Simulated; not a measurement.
Reactions of `N[Si](F)(Cl)Cl`.

Program: an electronic-structure code. Geometries: PBE0-D4/def2-TZVP. ΔE: electronic, gas phase. CCSD(T)/CBS adds triple-zeta CCSD(T) − MP2 to the extrapolated MP2 energy (def2 sets, frozen cores). This one scheme is used for every species, atoms too. Open shells (•) are unrestricted, without spin–orbit coupling. Spin–orbit coupling would lower the free atoms: a little for Cl, F. Each species was taken in one conformer, which may not be the lowest.

| reaction | MP2/CBS(def2) (kcal/mol) | CCSD(T)/CBS(def2) (kcal/mol) |
| --- | --- | --- |
| `N[Si](F)(Cl)Cl` + F• → `[NH][Si](F)(Cl)Cl`• + H–F | -20.7 | -19.2 |
| `N[Si](F)(Cl)Cl` + Cl• → `[NH][Si](F)(Cl)Cl`• + HCl | 17.8 | 15.5 |
| `N[Si](F)(Cl)Cl` + `O[SiH2]S` → `O[SiH2]S[Si](F)(Cl)Cl` + NH₃ | -0.4 | 0.9 |
| `N[Si](F)(Cl)Cl` + `CC(=O)O` → `CC(=O)O[Si](F)(Cl)Cl` + NH₃ | -3.8 | -4.1 |
| `N[Si](F)(Cl)Cl` + `N[SiH2]F` → `N[SiH](F)[Si](N)(Cl)Cl` + H–F | 37.2 | 36.6 |
| `N[Si](F)(Cl)Cl` + `S[SiH2]Cl` → `F[Si](Cl)(Cl)S[SiH2]Cl` + NH₃ | 0.4 | 1.9 |
| `N[Si](F)(Cl)Cl` → Cl₂ + `N[Si]F` | 130.0 | 122.4 |
| `N[Si](F)(Cl)Cl` + H₂ → `N[SiH](F)Cl` + HCl | 21.1 | 18.8 |
| `N[Si](F)(Cl)Cl` + H–F → `N[Si](F)(F)Cl` + HCl | -10.2 | -11.9 |
| `N[Si](F)(Cl)Cl` + NH₃ → `N[Si](N)(F)Cl` + HCl | 6.1 | 5.1 |

Largest T1 diagnostic: 0.015, for `CC(=O)O`.

Wall times of runs on species here: PBE0-D4/def2-TZVP vibrational analysis (15 runs), 0.15 s to 2.8 min each. They ran on 2 to 4 threads of various AMD EPYC and Intel Xeon processors (where recorded), plus one NVIDIA H100 GPU for one of the runs. Some shared hosts and GPUs; development build.
